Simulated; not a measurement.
Cost and result up the ladder for C₁₇H₂₆N, a doped nanocrystal cut from the lattice of diamond (N on an inner site) (44 atoms). Charge 0, multiplicity 2. Geometry: r2SCAN-D4/def2-SVP.

```xyz
44

C    -0.105   -0.320    1.926
C    -1.950   -1.592    0.819
C    -0.621    1.775    0.516
C     0.339   -2.503    0.793
C     1.681    0.859    0.489
N    -0.187   -0.454   -0.545
C    -0.721    1.588   -1.973
C     1.576    0.674   -1.999
C     1.134    2.876   -0.900
C    -1.593   -0.699    2.015
C     0.716   -1.618    1.989
C    -1.139   -2.887    0.872
C     0.196    0.474    0.628
C    -1.643   -0.850   -0.472
C    -0.349    2.509   -0.802
C     0.600   -1.743   -0.498
C     1.962    1.590   -0.829
C     0.104    0.316   -1.907
H     0.170    0.347    2.769
H    -3.044   -1.808    0.823
H    -0.324    2.405    1.375
H    -1.709    1.591    0.619
H     0.985   -3.412    0.777
H     1.916    1.513    1.349
H     2.347   -0.023    0.571
H    -1.808    1.387   -1.990
H    -0.476    2.094   -2.934
H     2.226   -0.220   -2.036
H     1.726    1.217   -2.959
H     1.415    3.558   -0.076
H     1.333    3.402   -1.857
H    -1.770   -1.254    2.958
H    -2.245    0.192    2.038
H     0.483   -2.151    2.932
H     1.803   -1.419    1.992
H    -1.346   -3.436    1.811
H    -1.410   -3.544    0.023
H    -2.265    0.063   -0.551
H    -1.813   -1.480   -1.372
H    -0.976    3.427   -0.841
H     1.677   -1.506   -0.597
H     0.272   -2.310   -1.396
H     3.046    1.826   -0.887
H    -0.211   -0.452   -2.661
```

The program on 2 threads of AMD EPYC 7R13 on a shared host and a share (18 GiB) of an NVIDIA H100 80GB HBM3. Times are rough, and most runs start from the orbitals of an earlier one. PBE0-D4/def2-TZVP serves as the yardstick here, not as an exact answer. Differences are given only for rows in sets of like size (and for xTB, whose basis is part of the method), since another set adds its own error. Binding counts from free atoms at the same level (C triplet, N quartet, H doublet; other spins of the atoms weren't run), without zero-point energy or a counterpoise term.

B3LYP takes the VWN-RPA correlation. Correlated methods freeze 18 core orbitals. The rows differ in basis, and correlated rows in double-zeta sets carry the largest basis error. Single mean-field runs in def2-TZVP are fitted with def2-universal-jkfit.

Correlated methods converge slowly with the basis, most of all in double-zeta sets.

```csv
level,functions,binding energy per atom (eV),difference from PBE0-D4/def2-TZVP (eV),remarks
PBE0-D4/def2-TZVP (with forces),714,4.51,0.00,–
B3LYP-D4/6-31G,214,4.36,–,HOMO above zero
PBE0-D4/def2-SVP,382,4.58,–,–
HF/STO-3G,116,4.03,–,HOMO above zero
HF/6-31G,214,3.08,–,HOMO above zero
LDA (SPW92)/def2-TZVP,714,5.14,0.63,–
MP2/def2-SVP,382,4.35,–,–
PBE-D4/def2-TZVP,714,4.58,0.07,–
HF/def2-TZVP,714,3.24,-1.27,–
PBE-D4/def2-SVP,382,4.64,–,–
r2SCAN-D4/def2-TZVP,714,4.46,-0.05,–
```

Question: Estimate how long each takes.

Answer: HF/STO-3G 2.8 s; HF/6-31G 3.6 s; MP2/def2-SVP 6 s; HF/def2-TZVP 6.5 s; PBE0-D4/def2-SVP 6.5 s; B3LYP-D4/6-31G 6.5 s; PBE-D4/def2-SVP 7 s; LDA (SPW92)/def2-TZVP 8 s; PBE-D4/def2-TZVP 8 s; PBE0-D4/def2-TZVP (with forces) 13 s; r2SCAN-D4/def2-TZVP 13 s. On shared hardware such times vary by a factor of up to 3.
